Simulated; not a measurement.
Consider the redistribution: `C[SiH](F)Br` + `C[SiH2]C[SiH2]O` → `C[SiH2][SiH](C)F` + `O[SiH2]CBr`.

Gas-phase electronic energies from the program, PBE0-D4/def2-TZVP geometries. CCSD(T)/CBS is the MP2 limit (def2-TZVPP, def2-QZVPP) plus CCSD(T) − MP2 in def2-TZVPP, frozen cores. DFT in def2-TZVPP. For Br outer-core shells are correlated without core-valence functions, which leaves a few kJ/mol of doubt a bond. Scalar relativity is left out up to krypton. Each species was taken in one conformer, which may not be the lowest.

CCSD(T)/CBS gives +43.6 kcal/mol.

Q: Another level gave +41.6 kcal/mol. Which?
A. B2PLYP/def2-TZVPP
B. HF/def2-TZVPP
C. PBE-D4/def2-TZVPP
D. PBE0-D4/def2-TZVPP

A: D. PBE0-D4 41.6, HF/def2-TZVPP 44.7, B2PLYP 42.6, PBE-D4 39.3 kcal/mol.

Largest T1 diagnostic among the species: 0.011.

The D4 term adds +0.8 kcal/mol with B3LYP and +0.4 kcal/mol with PBE0; it sums over pairs of atoms, weighted by their polarisabilities, and B3LYP, whose exchange is more repulsive, gets the larger term. From PBE to PBE0 (25 % exact exchange), in def2-TZVPP and without D4, ΔE moves by +2.5 kcal/mol.

B3LYP here is the variant with VWN-RPA as its local correlation; programs differ in this.

CCSD(T)/CBS has its own doubt, a few kJ/mol and more with outer-core shells, so smaller differences from it don't rank the levels.

Wall-clock times of runs on species here (8 to 15 atoms): PBE-D4/def2-TZVPP single point (4 runs), 1.6 to 2 s each on 2 to 4 threads, plus one NVIDIA H100 GPU for one of the runs; PBE0-D4/def2-TZVP vibrational analysis (3 runs), 96 s to 1.8 min each on 4 threads. They ran on various AMD EPYC and Intel Xeon processors. The hosts and some GPUs were shared with other jobs. The program was a development build.
